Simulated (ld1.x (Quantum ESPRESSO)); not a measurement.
## Ra TM: all-electron and pseudo phase curves

radium, norm-conserving Troullier–Martins (Kleinman–Bylander form), made with ld1.x (Quantum ESPRESSO) 7.5 (PBE, fully relativistic). Core [Xe] 4f14 5d10, reference 6s2 6p6 6d0 7s0 7p0 (charge +2). Waves: 6s (bound): rc 1.80 bohr; 6d (bound, empty): rc 3.20 bohr; 6p (bound): rc 3.30 bohr. Local part: the p channel. Core correction: Bessel-smoothed model core, default radius (core density twice the valence density).

Open shells are filled in proportion to 2j + 1 (rel_dist='average').

The phase is arctan(r·u′/u) with u = r·R(r), unwrapped; energies in Ry, scanned from -5 to 5 Ry. A pole is an energy at which the radial function vanishes at the test radius. The pseudo phase is shifted by a multiple of π to meet the all-electron one at the reference energy, and phase errors are pseudo minus all-electron; the curves can meet again beyond the range given. Levels narrower than the energy grid can be missing from the lists of poles.

```
channel  radius (bohr)  reference energy (Ry)  poles, all-electron       poles, pseudo  unbroken range about the reference energy with phases within 0.05 rad  phase error 1 Ry above the reference energy (rad)
      s           3.59                  -3.45          -3.42, 0.76  -3.42, -1.71, 1.25                                                             below -2.1                                             -0.013
   p1/2           3.59                  -2.42          -2.33, 1.59         -1.99, 1.28                                       not even at the reference energy                                             -3.073
   p3/2           3.59                  -1.99          -1.83, 2.19         -1.99, 1.28                                       not even at the reference energy                                             -0.084
   d3/2           3.59                  -0.87          -0.25, 3.94         -0.26, 3.22                                                              below 0.7                                             -0.012
   d5/2           3.59                  -0.84          -0.16, 4.10         -0.18, 3.25                                                              below 0.7                                             -0.012
```

A Bessel basis up to 400 Ry misses an occupied level by 0.27 Ry, so cutoffs and ghosts were not judged. The potential misses its own reference levels by up to 4.0 eV, so it is not fit for use.

Phases in the d5/2 channel:

```
E (Ry)  all-electron  pseudo
 -5.00         1.431   1.431
 -4.74         1.427   1.426
 -4.48         1.421   1.421
 -4.22         1.415   1.415
 -3.96         1.408   1.408
 -3.70         1.400   1.400
 -3.44         1.391   1.390
 -3.18         1.380   1.379
 -2.92         1.366   1.366
 -2.66         1.349   1.349
 -2.40         1.328   1.327
 -2.14         1.298   1.297
 -1.88         1.253   1.252
 -1.62         1.179   1.177
 -1.36         1.023   1.020
 -1.10         0.531   0.527
 -0.84        -0.801  -0.801
 -0.58        -1.339  -1.341
 -0.32        -1.510  -1.515
 -0.06        -1.600  -1.608
  0.20        -1.664  -1.677
  0.46        -1.722  -1.746
  0.72        -1.788  -1.836
  0.98        -1.881  -1.992
  1.24        -2.045  -2.393
  1.50        -2.433  -3.526
  1.76        -3.392  -4.231
  2.02        -4.113  -4.454
  2.28        -4.375  -4.556
  2.54        -4.495  -4.617
  2.80        -4.564  -4.659
  3.06        -4.610  -4.691
  3.32        -4.644  -4.719
  3.58        -4.670  -4.745
  3.84        -4.693  -4.771
  4.10        -4.712  -4.799
  4.36        -4.731  -4.832
  4.62        -4.748  -4.878
  4.88        -4.767  -4.947
```

The run behind this needed 6.3 s (wall time) on one thread (processor not recorded).
